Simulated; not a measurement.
Species: Lv0.9+. Configuration: [Rn] 5f14 6d10 7s2 7p3.1 (fractional occupations, a model configuration).

All-electron calculation, Dirac Kohn-Sham, PBE, spin-unpolarised, spherical densities, finite nucleus; open shells are shared between the two j in proportion to 2j + 1; Fermi nuclear charge, rms radius 6.12 fm (estimated from 0.836 A^(1/3) + 0.57 fm). Program: a radial shooting solver on a logarithmic mesh with Libxc functionals.

Energy parts (eV):
total: -1421494.26
kinetic: 2120053.25
electron-nucleus: -4019292.24
Hartree: 498335.81
exchange-correlation: -20591.08

Orbitals (lengths in bohr, moments of r in powers of bohr; r(max) is where P^2 peaks):
orbital     occ.  eigenvalue (eV)    r(max)       <r>  small-component weight
1s1/2          2        -210987.8  0.004763  0.009155                2.26e-01
2s1/2          2        -43656.88   0.03223   0.03748                5.63e-02
2p1/2          2        -42729.72   0.02033   0.02864                5.73e-02
2p3/2          4        -29411.26   0.03314   0.04281                4.19e-02
3s1/2          2        -11807.83   0.09351    0.1000                1.98e-02
3p1/2          2        -11315.05   0.08446   0.09192                2.00e-02
3p3/2          4        -8074.485    0.1091    0.1172                1.54e-02
3d3/2          4        -7265.062   0.08220   0.09964                1.53e-02
3d5/2          6        -6738.590   0.08808    0.1063                1.44e-02
4s1/2          2        -3445.185    0.2075    0.2148                7.80e-03
4p1/2          2        -3194.616    0.2012    0.2096                7.76e-03
4p3/2          4        -2260.285    0.2460    0.2552                5.99e-03
4d3/2          4        -1863.208    0.2320    0.2462                5.75e-03
4d5/2          6        -1718.716    0.2431    0.2579                5.41e-03
4f5/2          6        -1199.176    0.1977    0.2368                5.05e-03
4f7/2          8        -1156.166    0.2024    0.2423                4.90e-03
5s1/2          2        -936.5587    0.4117    0.4225                3.02e-03
5p1/2          2        -821.0168    0.4135    0.4271                2.92e-03
5p3/2          4        -546.5816    0.4963    0.5146                2.19e-03
5d3/2          4        -376.3991    0.5098    0.5396                1.95e-03
5d5/2          6        -338.6148    0.5322    0.5646                1.81e-03
6s1/2          2        -195.5240    0.8033    0.8447                9.58e-04
6p1/2          2        -151.3677    0.8357    0.8906                8.63e-04
5f5/2          6        -135.4541    0.5619    0.6346                1.38e-03
5f7/2          8        -126.9270    0.5736    0.6494                1.33e-03
6p3/2          4         -88.6984     1.023     1.108                5.73e-04
6d3/2          4         -36.2687     1.181     1.357                3.79e-04
6d5/2          6         -30.6727     1.249     1.448                3.33e-04
7s1/2          2         -27.8921     1.743     1.950                1.88e-04
7p1/2    1.03333         -17.1246     1.964     2.276                1.34e-04
7p3/2    2.06667          -9.9224     2.610     3.071                6.96e-05

The highest occupied level is 7p3/2 at -9.922 eV. The electron density at the nucleus is 5.052e+07 e/bohr^3.

Timing: the run behind this took 0.28 s of wall time on one thread (processor not recorded).
